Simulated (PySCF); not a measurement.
C₂H₄O₂, charge -1, doublet, at the geometry optimised at the base level (a state made from the parent by changing its charge; the spin is typed, not shown lowest) (in this run its highest filled SCF level lies above zero, so its values depend strongly on the basis, on diffuse functions most of all). Base run: B3LYP/3-21G, frequencies (PySCF).

PySCF was given this input:
```python
from pyscf import gto, scf, dft
from pyscf.hessian import thermo

mol = gto.M(
    atom='''
C    -1.34912018   -0.39026772    0.10929887
C    -0.00595131    0.37986534    0.06155353
O     0.95519186   -0.49983070    0.87485830
O     0.47822665    0.78738997   -1.07671175
H    -2.14599997    0.22838627   -0.32675533
H    -1.31024072   -1.34156546   -0.47000005
H    -1.61732751   -0.64494882    1.14247056
H     1.73664897   -0.47993197    0.24399802
''',
    basis='3-21g',
    charge=-1,
    spin=1,
    verbose=3,
)

mf = dft.UKS(mol)
mf.xc = 'b3lyp'
mf.kernel()
hess = mf.Hessian().kernel()
freq = thermo.harmonic_analysis(mf.mol, hess)
thermo.dump_normal_mode(mf.mol, freq)
th = thermo.thermo(mf, freq['freq_au'], 298.15, 101325)
thermo.dump_thermo(mf.mol, th)
```

Each row names what was changed in the base input (with any setting that the change needs).

| change | lowest frequency (cm⁻¹, imaginary negative) | highest frequency (cm⁻¹) | ZPE (kcal/mol) | G - E (kcal/mol) | S (cal/mol/K) | symmetry number |
|---|---|---|---|---|---|---|
| base | 237 | 3329 | 35.36 | 18.03 | 70.6 | 1 |
| pressure (Pa) = 1000 | 237 | 3329 | 35.36 | 15.29 | 79.7 | 1 |
| geometry = the start, not optimised at this level | -670 | 3841 | 35.20 | 18.14 | 68.2 | 1 |
| isotope = D at atom 5 | 210 | 3329 | 33.37 | - | - | - |
| grids.level = 1 | 238 | 3329 | 35.37 | 18.04 | 70.6 | 1 |
| geometry = optimised, then displaced by 0.05 Å | -947 | 4230 | 34.88 | 17.94 | 67.0 | 1 |
| basis, same geometry = STO-3G | -619 | 3888 | 38.26 | 20.72 | 70.9 | 1 |
| temperature (K) = 400 | 237 | 3329 | 35.36 | 10.54 | 76.5 | 1 |
| temperature (K) = 1500 | 237 | 3329 | 35.36 | -98.35 | 116.4 | 1 |

Harmonic values, unscaled, for an ideal gas; the base geometry was optimised at the base level, and rows that don't name a geometry use it.

Open shells are given as the SCF converged; they aren't shown to be the lowest states, and a large step between rows can be another state.
